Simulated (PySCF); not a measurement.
PySCF job for AlAsFH3O, SMILES [OH][Al]([F])[AsH2], PBE0/def2-TZVP. Geometry optimised at PBE-D3(BJ)/def2-SVP. The structure was generated by enumeration; whether it is a known compound was not checked. The values are those of a single conformer.

```python
import numpy as np
from pyscf import gto, scf, dft, lo
from pyscf.data import radii
from pyscf.prop.polarizability import rks as pol

mol = gto.M(
    atom='''
    Al    0.87214708    0.55724023    0.03065528
    As   -1.18383127   -0.72120260   -0.00089123
    H    -0.43927204   -1.81917754   -0.78631417
    H    -1.58038336    0.00607518   -1.30141791
    F     0.87186763    2.21622289   -0.25062994
    O     2.33949838   -0.22760630    0.43361912
    H     3.18537928    0.24350962    0.50534081
    ''',
    basis='def2-TZVP',
    charge=0,
    spin=0,
    max_memory=1600,
    verbose=4,
)
mf = dft.RKS(mol, xc='pbe0').density_fit(auxbasis='def2-universal-jkfit')
mf.grids.level = 3
mf.conv_tol = 1e-10
mf.max_cycle = 100
mf.kernel()
mf.analyze()

# [left out here: the lines that compute and print the populations, bond orders and multipoles]
```

Log of the run:

```
PySCF version 2.14.0

[INPUT] verbose = 4
[INPUT] num. atoms = 7
[INPUT] num. electrons = 66
[INPUT] charge = 0
[INPUT] spin (= nelec alpha-beta = 2S) = 0
[INPUT] symmetry False subgroup None
[INPUT] Mole.unit = angstrom
[INPUT] Symbol           X                Y                Z      unit          X                Y                Z       unit  Magmom
[INPUT]  1 Al     0.872147080000   0.557240230000   0.030655280000 AA    1.648119121539   1.053031420290   0.057930083472 Bohr   0.0
[INPUT]  2 As    -1.183831270000  -0.721202600000  -0.000891230000 AA   -2.237116877996  -1.362875394324  -0.001684180614 Bohr   0.0
[INPUT]  3 H     -0.439272040000  -1.819177540000  -0.786314170000 AA   -0.830103849779  -3.437747322560  -1.485918429165 Bohr   0.0
[INPUT]  4 H     -1.580383360000   0.006075180000  -1.301417910000 AA   -2.986491722220   0.011480426357  -2.459323423504 Bohr   0.0
[INPUT]  5 F      0.871867630000   2.216222890000  -0.250629940000 AA    1.647591037574   4.188054293092  -0.473621945216 Bohr   0.0
[INPUT]  6 O      2.339498380000  -0.227606300000   0.433619120000 AA    4.421011207064  -0.430113571226   0.819421379175 Bohr   0.0
[INPUT]  7 H      3.185379280000   0.243509620000   0.505340810000 AA    6.019494442064   0.460166490497   0.954955730466 Bohr   0.0

nuclear repulsion = 303.720735669023
number of shells = 63
number of NR pGTOs = 282
number of NR cGTOs = 165
basis = def2-TZVP
ecp = {}


[settings echo left out]
init E= -2654.08967884274
  HOMO = -0.30260339294677  LUMO = -0.0859170875043149  gap/eV = 5.89633
cycle= 1 E= -2654.6779727801  delta_E= -0.588  |g|= 1.04  |ddm|= 2.25
  HOMO = -0.175065347344318  LUMO = -0.0134234964515807  gap/eV = 4.39850
cycle= 2 E= -2654.29941144  delta_E= 0.379  |g|= 1.78  |ddm|= 1.28
  HOMO = -0.28025072520227  LUMO = -0.0309657397253256  gap/eV = 6.78339
cycle= 3 E= -2654.84947860941  delta_E= -0.55  |g|= 0.138  |ddm|= 0.877
  HOMO = -0.288191627382424  LUMO = -0.0297176339665224  gap/eV = 7.03344
[...]
MO #78  energy= 0.939952590233724  occ= 0
MO #79  energy= 0.993095204444927  occ= 0
MO #80  energy= 1.03761683996991   occ= 0
MO #81  energy= 1.05340873636241   occ= 0
MO #82  energy= 1.09479575986008   occ= 0
MO #83  energy= 1.11067083355037   occ= 0
MO #84  energy= 1.11854947136197   occ= 0
MO #85  energy= 1.16486226612118   occ= 0
MO #86  energy= 1.21430683744227   occ= 0
MO #87  energy= 1.25382208854474   occ= 0
MO #88  energy= 1.28255705971695   occ= 0
MO #89  energy= 1.31798564082201   occ= 0
MO #90  energy= 1.37431952624601   occ= 0
MO #91  energy= 1.38076286344463   occ= 0
MO #92  energy= 1.45416755598701   occ= 0
MO #93  energy= 1.49369918568891   occ= 0
MO #94  energy= 1.50499206833121   occ= 0
MO #95  energy= 1.61479741868875   occ= 0
MO #96  energy= 1.71776538985902   occ= 0
MO #97  energy= 1.75700683365146   occ= 0
MO #98  energy= 1.79966775314496   occ= 0
MO #99  energy= 1.87820083880835   occ= 0
MO #100 energy= 1.91053884832062   occ= 0
MO #101 energy= 1.9422666899885    occ= 0
MO #102 energy= 1.95100750058955   occ= 0
MO #103 energy= 1.98947666500409   occ= 0
MO #104 energy= 2.06077033327823   occ= 0
MO #105 energy= 2.09032194260813   occ= 0
MO #106 energy= 2.12296525907264   occ= 0
MO #107 energy= 2.16426598744626   occ= 0
MO #108 energy= 2.18030605195284   occ= 0
MO #109 energy= 2.21386612068481   occ= 0
MO #110 energy= 2.23066821106021   occ= 0
MO #111 energy= 2.32578755345985   occ= 0
MO #112 energy= 2.37466811323932   occ= 0
MO #113 energy= 2.39067474224858   occ= 0
MO #114 energy= 2.43180689137702   occ= 0
MO #115 energy= 2.45621918859944   occ= 0
MO #116 energy= 2.5449258492945    occ= 0
MO #117 energy= 2.6031862341353    occ= 0
MO #118 energy= 2.65569494860339   occ= 0
MO #119 energy= 2.70855093177708   occ= 0
MO #120 energy= 2.78245572385913   occ= 0
MO #121 energy= 2.83031630770711   occ= 0
MO #122 energy= 2.94037884033943   occ= 0
MO #123 energy= 2.95531412793944   occ= 0
MO #124 energy= 3.11744878026941   occ= 0
MO #125 energy= 3.16793564657628   occ= 0
MO #126 energy= 3.25937998656416   occ= 0
MO #127 energy= 3.31232672925308   occ= 0
MO #128 energy= 3.31734520881671   occ= 0
MO #129 energy= 3.40814328027668   occ= 0
MO #130 energy= 3.48283241717113   occ= 0
MO #131 energy= 3.53490521540576   occ= 0
MO #132 energy= 3.67214406053446   occ= 0
MO #133 energy= 3.79816358327948   occ= 0
MO #134 energy= 4.03344135265823   occ= 0
MO #135 energy= 5.13818671742925   occ= 0
MO #136 energy= 5.15760572184585   occ= 0
MO #137 energy= 5.17420549396592   occ= 0
MO #138 energy= 5.18923591114654   occ= 0
MO #139 energy= 5.42027914172716   occ= 0
MO #140 energy= 5.46109596939058   occ= 0
MO #141 energy= 5.98276094005917   occ= 0
MO #142 energy= 6.21752205240094   occ= 0
MO #143 energy= 6.37955950058551   occ= 0
MO #144 energy= 6.51841970777681   occ= 0
MO #145 energy= 6.53489449106932   occ= 0
MO #146 energy= 6.72663330772236   occ= 0
MO #147 energy= 6.8964483667227    occ= 0
MO #148 energy= 6.90791280061218   occ= 0
MO #149 energy= 6.91564876261036   occ= 0
MO #150 energy= 6.91632088885702   occ= 0
MO #151 energy= 6.92119844127897   occ= 0
MO #152 energy= 6.92402515991934   occ= 0
MO #153 energy= 6.92506301571879   occ= 0
MO #154 energy= 7.0356894402547    occ= 0
MO #155 energy= 7.68156915393051   occ= 0
MO #156 energy= 8.36373354274351   occ= 0
MO #157 energy= 8.39449826908921   occ= 0
MO #158 energy= 8.54624235002036   occ= 0
MO #159 energy= 8.64371223764736   occ= 0
MO #160 energy= 8.69773155337231   occ= 0
MO #161 energy= 9.20996421681073   occ= 0
MO #162 energy= 9.64477773741207   occ= 0
MO #163 energy= 9.75581093366242   occ= 0
MO #164 energy= 43.511938562956    occ= 0
MO #165 energy= 56.9498001625203   occ= 0
 ** Mulliken pop on meta-lowdin orthogonal AOs  **
 ** Mulliken pop  **
pop of  0 Al 1s           1.99997
pop of  0 Al 2s           1.99937
pop of  0 Al 3s           0.71623
pop of  0 Al 4s           0.00667
pop of  0 Al 5s           0.00019
pop of  0 Al 2px          1.99988
pop of  0 Al 2py          1.99988
pop of  0 Al 2pz          1.99984
pop of  0 Al 3px          0.46906
pop of  0 Al 3py          0.34684
pop of  0 Al 3pz          0.27593
pop of  0 Al 4px          0.00976
pop of  0 Al 4py          0.01173
pop of  0 Al 4pz          0.00217
pop of  0 Al 5px          0.00102
pop of  0 Al 5py          0.00073
pop of  0 Al 5pz          0.00028
pop of  0 Al 6px          0.00037
pop of  0 Al 6py          0.00064
pop of  0 Al 6pz          0.00009
pop of  0 Al 3dxy         0.01412
pop of  0 Al 3dyz         0.01059
pop of  0 Al 3dz^2        0.00455
pop of  0 Al 3dxz         0.00899
pop of  0 Al 3dx2-y2      0.00740
pop of  0 Al 4dxy         0.00195
pop of  0 Al 4dyz         0.00071
pop of  0 Al 4dz^2        0.00040
pop of  0 Al 4dxz         0.00046
pop of  0 Al 4dx2-y2      0.00336
pop of  0 Al 4f-3         0.00126
pop of  0 Al 4f-2         0.00037
pop of  0 Al 4f-1         0.00043
pop of  0 Al 4f+0         0.00087
pop of  0 Al 4f+1         0.00079
pop of  0 Al 4f+2         0.00077
pop of  0 Al 4f+3         0.00158
pop of  1 As 1s           1.99997
pop of  1 As 2s           1.99967
pop of  1 As 3s           1.99888
pop of  1 As 4s           1.62691
pop of  1 As 5s           0.00109
pop of  1 As 6s           0.00152
pop of  1 As 2px          1.99997
pop of  1 As 2py          1.99997
pop of  1 As 2pz          1.99997
pop of  1 As 3px          1.99981
pop of  1 As 3py          1.99980
pop of  1 As 3pz          1.99981
pop of  1 As 4px          1.25969
pop of  1 As 4py          1.02439
pop of  1 As 4pz          1.21407
pop of  1 As 5px          0.00416
pop of  1 As 5py          0.00768
pop of  1 As 5pz          0.00490
pop of  1 As 6px          0.00095
pop of  1 As 6py          0.00191
pop of  1 As 6pz          0.00109
pop of  1 As 3dxy         1.99970
pop of  1 As 3dyz         1.99967
pop of  1 As 3dz^2        1.99974
pop of  1 As 3dxz         1.99973
pop of  1 As 3dx2-y2      1.99975
pop of  1 As 4dxy         0.00741
pop of  1 As 4dyz         0.00581
pop of  1 As 4dz^2        0.00478
pop of  1 As 4dxz         0.00506
pop of  1 As 4dx2-y2      0.00282
pop of  1 As 5dxy         0.00041
pop of  1 As 5dyz         0.00039
pop of  1 As 5dz^2        0.00018
pop of  1 As 5dxz         0.00062
pop of  1 As 5dx2-y2      0.00055
pop of  1 As 6dxy         0.00003
pop of  1 As 6dyz         0.00002
pop of  1 As 6dz^2        0.00003
pop of  1 As 6dxz         0.00002
pop of  1 As 6dx2-y2      0.00002
pop of  1 As 4f-3         0.00022
pop of  1 As 4f-2         0.00038
pop of  1 As 4f-1         0.00007
pop of  1 As 4f+0         0.00006
pop of  1 As 4f+1         0.00021
pop of  1 As 4f+2         0.00010
pop of  1 As 4f+3         0.00008
pop of  2 H 1s            0.96718
pop of  2 H 2s            0.00370
pop of  2 H 3s            0.00079
pop of  2 H 2px           0.00092
pop of  2 H 2py           0.00166
pop of  2 H 2pz           0.00104
pop of  3 H 1s            0.97085
pop of  3 H 2s            0.00374
pop of  3 H 3s            0.00079
pop of  3 H 2px           0.00052
pop of  3 H 2py           0.00072
pop of  3 H 2pz           0.00237
pop of  4 F 1s            1.99997
pop of  4 F 2s            1.84324
pop of  4 F 3s            0.00150
pop of  4 F 4s            0.00024
pop of  4 F 5s            0.00004
pop of  4 F 2px           1.92372
pop of  4 F 2py           1.85658
pop of  4 F 2pz           1.90643
pop of  4 F 3px           0.00243
pop of  4 F 3py           0.00107
pop of  4 F 3pz           0.00181
pop of  4 F 4px           0.00028
pop of  4 F 4py           0.00111
pop of  4 F 4pz           0.00026
pop of  4 F 3dxy          0.00125
pop of  4 F 3dyz          0.00156
pop of  4 F 3dz^2         0.00081
pop of  4 F 3dxz          0.00004
pop of  4 F 3dx2-y2       0.00256
pop of  4 F 4dxy          0.00020
pop of  4 F 4dyz          0.00027
pop of  4 F 4dz^2         0.00015
pop of  4 F 4dxz          0.00001
pop of  4 F 4dx2-y2       0.00051
pop of  4 F 4f-3          0.00005
pop of  4 F 4f-2          0.00000
pop of  4 F 4f-1          0.00003
pop of  4 F 4f+0          0.00001
pop of  4 F 4f+1          0.00000
pop of  4 F 4f+2          0.00003
pop of  4 F 4f+3          0.00003
pop of  5 O 1s            1.99996
pop of  5 O 2s            1.64033
pop of  5 O 3s            0.00220
pop of  5 O 4s            0.00081
pop of  5 O 5s            0.00009
pop of  5 O 2px           1.48681
pop of  5 O 2py           1.78176
pop of  5 O 2pz           1.83887
pop of  5 O 3px           0.00358
pop of  5 O 3py           0.00391
pop of  5 O 3pz           0.00518
pop of  5 O 4px           0.00097
pop of  5 O 4py           0.00083
pop of  5 O 4pz           0.00041
pop of  5 O 3dxy          0.00392
pop of  5 O 3dyz          0.00176
pop of  5 O 3dz^2         0.00193
pop of  5 O 3dxz          0.00034
pop of  5 O 3dx2-y2       0.00142
pop of  5 O 4dxy          0.00032
pop of  5 O 4dyz          0.00018
pop of  5 O 4dz^2         0.00023
pop of  5 O 4dxz          0.00012
pop of  5 O 4dx2-y2       0.00021
pop of  5 O 4f-3          0.00038
pop of  5 O 4f-2          0.00003
pop of  5 O 4f-1          0.00008
pop of  5 O 4f+0          0.00012
pop of  5 O 4f+1          0.00023
pop of  5 O 4f+2          0.00008
pop of  5 O 4f+3          0.00008
pop of  6 H 1s            0.63368
pop of  6 H 2s            0.00606
pop of  6 H 3s            0.00558
pop of  6 H 2px           0.00077
pop of  6 H 2py           0.00143
pop of  6 H 2pz           0.00151
 [note: PySCF takes these on meta-Lowdin orbitals]
 ** Mulliken atomic charges  **
charge of    0Al =      1.10075
charge of    1As =     -0.17407
charge of    2H =      0.02469
charge of    3H =      0.02099
charge of    4F =     -0.54621
charge of    5O =     -0.77713
charge of    6H =      0.35096
Dipole moment(X, Y, Z, Debye):  0.53398, -0.44725, -0.14250
Mulliken charges [ 0.6918 -0.2854  0.0904  0.086  -0.3605 -0.5465  0.3241] spin [0. 0. 0. 0. 0. 0. 0.]
lowdin charges [-0.2077  0.1691  0.0276  0.0245 -0.0552 -0.1474  0.1891] spin [0. 0. 0. 0. 0. 0. 0.]
meta_lowdin charges [ 1.1008 -0.1741  0.0247  0.021  -0.5462 -0.7771  0.351 ] spin [0. 0. 0. 0. 0. 0. 0.]
IAO charges [ 1.1854e+00 -1.4130e-01  9.0000e-04 -3.1000e-03 -5.7970e-01 -8.2890e-01
  3.6660e-01] spin [0. 0. 0. 0. 0. 0. 0.]
bond order Al1-As2: Mayer 1.081, Wiberg (Lowdin) 1.466
bond order Al1-H3: Mayer 0.032, Wiberg (Lowdin) 0.128
bond order As2-H3: Mayer 0.935, Wiberg (Lowdin) 0.929
bond order Al1-H4: Mayer 0.031, Wiberg (Lowdin) 0.126
bond order As2-H4: Mayer 0.935, Wiberg (Lowdin) 0.930
bond order Al1-F5: Mayer 1.060, Wiberg (Lowdin) 1.660
bond order Al1-O6: Mayer 1.210, Wiberg (Lowdin) 1.703
bond order Al1-H7: Mayer 0.029, Wiberg (Lowdin) 0.112
bond order O6-H7: Mayer 0.876, Wiberg (Lowdin) 1.010
dipole / D [ 0.534  -0.4472 -0.1425] traceless quadrupole (Buckingham) / D A [[ 5.2767  1.7645  1.0958]
 [ 1.7645 -8.7611  3.2432]
 [ 1.0958  3.2432  3.4844]]
ESP charges [ 0.9214 -0.1727  0.0348  0.0149 -0.4349 -0.7939  0.4303]
Isotropic polarizability 59.0738118481
Polarizability anisotropy 16.3963719155
 [note: in bohr^3; PySCF takes this from the diagonal elements only, so it depends on the axes. The off-diagonal elements (xy 7.58, xz 1.51, yz -0.42) make the rotation-invariant anisotropy larger]
```

The calculation finished and met its thresholds.
